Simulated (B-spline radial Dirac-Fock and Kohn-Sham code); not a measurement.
Model: multi-electron Dirac-Fock with separately optimised hole states, Breit and Lamb-shift corrections added in first order. Program: an atomic code on a B-spline grid. The model has no electron correlation.

Q: An atom or ion in its tabulated ground configuration has these computed binding energies (the last is its least bound level). Which is it?

| level | binding energy (eV) |
| --- | --- |
| 2p1/2 | 22213.7 |
| 4s | 2091.3 |
| 4f5/2 | 995.8 |
| 4f7/2 | 983.9 |
| 5s | 877.7 |
| 5p3/2 | 731.4 |
| 5d | 618.8 |

A: Np²⁴⁺: Z = 93 with 69 electrons, [Xe] 4f14 5d1.

Q: An atom or ion in its tabulated ground configuration has these computed binding energies (the last is its least bound level). Which is it?

```csv
level,binding energy (eV)
L3,16977.2
M1,5616.8
M2,5255.9
M4,3855.4
N2,1470.5
O1,544.0
"O4,5",320.5
```

A: Pa¹⁴⁺: Z = 91 with 77 electrons, [Xe] 4f14 5d9.
